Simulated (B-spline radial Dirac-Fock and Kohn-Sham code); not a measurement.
# Compton profile of Db⁹⁹⁺

System: dubnium as Db⁹⁹⁺ in the configuration 1s2 2s2 2p2 (predicted ground configuration).

The run's input, task.json:

```json
{"items": [{
  "Z": 105,
  "q": 99,
  "cfg": [[1, 0, 2], [2, 0, 2], [2, 1, 2]],
  "A": 268,
  "rrms": 5.9599,
  "do": ["scatter"],
  "s": [0.0, 0.05, 0.1, 0.15, 0.2, 0.25, 0.3, 0.35, 0.4, 0.45, 0.5, 0.6, 0.7, 0.8, 0.9, 1.0, 1.1, 1.2, 1.4, 1.6, 1.8, 2.0, 2.5, 3.0, 3.5, 4.0, 5.0, 6.0],
  "pz": [0, 0.1, 0.2, 0.3, 0.4, 0.5, 0.6, 0.8, 1.0, 1.2, 1.4, 1.6, 1.8, 2.0, 2.5, 3.0, 4.0, 5.0, 7.0, 10.0, 15.0, 20.0, 30.0, 40.0, 60.0, 100.0],
  "hv_scatter": [2000, 5000, 20000, 30000, 100000, 200000, 500000, 1000000]
}]}
```

Command: `python xray_run.py task.json out`

The computed values come from a radial atomic solver: the impulse approximation on configuration-average Dirac-Fock orbitals. pz is in atomic units of momentum; subshell profiles are per electron, for a selection of subshells; open shells are spread over both j values by their weights.

```
 pz   J total  J 1s1/2   J 2p1/2   J 2p3/2
  0   0.07670  0.00589   0.00981    0.0125
1.4   0.07654  0.00589   0.00981    0.0125
1.6   0.07650  0.00589   0.00981    0.0125
1.8   0.07644  0.00589   0.00981    0.0125
  2   0.07638  0.00589   0.00981    0.0125
2.5   0.07620  0.00588   0.00981    0.0125
  3   0.07599  0.00588   0.00981    0.0125
  4   0.07544  0.00587   0.00981    0.0125
  5   0.07474  0.00586   0.00980    0.0125
  7   0.07292  0.00584   0.00979    0.0124
 10   0.06924  0.00578   0.00975    0.0123
 15   0.06126  0.00565   0.00956    0.0119
 20   0.05215  0.00548   0.00916    0.0110
 30   0.03511  0.00503   0.00769   0.00819
 40   0.02318  0.00449   0.00579   0.00523
 60   0.01181  0.00335   0.00271   0.00170
100  0.004756  0.00166  0.000550  0.000178
```

J(0) = 0.07670. The 2s1/2 subshell gives the largest part, 54 %.

Mean momentum ⟨p⟩ by subshell (a.u.): 1s1/2 149, 2s1/2 54.1, 2p1/2 68.9, 2p3/2 50.3.
